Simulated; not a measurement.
`[SiH3]C[AsH2]` and `[SiH3]C[AsH][SiH3]` differ in one atom or group.

PBE0-D4/def2-TZVP geometries, multiplicity 1. Each molecule was computed in one conformer, which needn't be the lowest.

Scalar relativity is left out up to krypton.

| property | `[SiH3]C[AsH2]` |
| --- | --- |
| HOMO energy (B3LYP/def2-TZVPP) / eV | -7.02 |
| HOMO–LUMO gap (ωB97M-V/def2-TZVPP) / eV | 10.96 |
| size of the dipole moment (PBE/def2-TZVPP) / D | 0.63 |
| HOMO–LUMO gap (PBE0/def2-TZVPP) / eV | 7.19 |
| LUMO energy (PBE0/def2-TZVPP) / eV | -0.01 |
| HOMO–LUMO gap (B3LYP/def2-TZVPP) / eV | 6.78 |

Problem. Give the same properties after the change, and the shifts. (Estimate.)

Solution. The calculation gave: 
```
                                      property  `[SiH3]C[AsH][SiH3]`  shift
           HOMO energy (B3LYP/def2-TZVPP) / eV                 -6.97   0.05
       HOMO–LUMO gap (ωB97M-V/def2-TZVPP) / eV                 10.69  -0.27
size of the dipole moment (PBE/def2-TZVPP) / D                  0.79   0.16
          HOMO–LUMO gap (PBE0/def2-TZVPP) / eV                  6.94  -0.25
            LUMO energy (PBE0/def2-TZVPP) / eV                 -0.23  -0.22
         HOMO–LUMO gap (B3LYP/def2-TZVPP) / eV                  6.55  -0.23
```

Dipoles are sizes alone; their direction can turn.

B3LYP here is the variant with VWN-RPA as its local correlation; programs differ in this.

Positive LUMOs are unbound, so they and the gaps depend on the basis.

Wall times of runs on species here (10 to 13 atoms): PBE0-D4/def2-TZVPP single point (2 runs), 5.5 to 6 s each on 2 to 4 threads; B97M-V/def2-TZVPP single point, 16 s on 2 threads; wB97M-V/def2-TZVPP single point (2 runs), 20 s each on 2 to 4 threads; PBE0-D4/def2-TZVP relaxation (2 runs), 27 to 89 s each on 2 to 4 threads; PBE0-D4/def2-TZVP vibrational analysis, 3.5 min on 2 threads. The processor was Arm Neoverse V1. The hosts were shared, and the program was a development build.
